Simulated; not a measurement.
Results of a calculation; reference values are marked as such.
Species: Hs+. Configuration: [Rn] 5f14 6d5 7s1 7f1 (not the ground configuration). Code: a radial shooting solver on a logarithmic mesh with Libxc functionals. Model: scalar-relativistic Kohn-Sham, LDA (Slater exchange, Perdew-Wang correlation), spin-polarised, spherical densities, finite nucleus; open shells are filled with parallel spins first (spin-orbit coupling, left out, can overturn this in heavy ions); Fermi nuclear charge, rms radius 5.97 fm (estimated from 0.836 A^(1/3) + 0.57 fm).

Normalised radial functions P(r) = r R(r), r in bohr:

```
   r/bohr * 5f down, o 7s up (the largest magnitude, 1.24, reaches the edge; | marks zero, & curves that meet)
0.0004656                             *o
0.0006673                             *o
0.0009565                             *o
 0.001382                             *o
 0.001981                             *o
 0.002839                             *o
 0.004069                             *o
  0.00588                             *o
 0.008427                             *o
  0.01208                             &
  0.01731                            o*
  0.02502                           o *
  0.03585                           o |*
  0.05139                             |o*
  0.07366                             |  o *
   0.1064                             | o       *
   0.1525                          o  |             *
   0.2187                          o  |            *
   0.3134                             |* o
   0.4528           *                 |    o
    0.649  *                     o    |
   0.9303       *             o       |
    1.333                  *          |   o
    1.911                          *  |              o
    2.761                            *|             o
    3.958                             *     o
    5.673                             *o
    8.131                             &
    11.75                             &
    16.84                             &
    24.14                             &
     34.6                             &
```

5f down: eigenvalue -59.174 eV, 1 radial node at r = 0.321 bohr, <r> = 0.798 bohr, 90 % of the charge inside 1.22 bohr. 7s up: eigenvalue -22.522 eV, 6 radial nodes at r = 0.0111, 0.0479, 0.124, 0.269, 0.550, 1.21 bohr, <r> = 2.47 bohr, 90 % of the charge inside 3.52 bohr.

The run behind this took 0.42 s of wall time on one thread (processor not recorded).
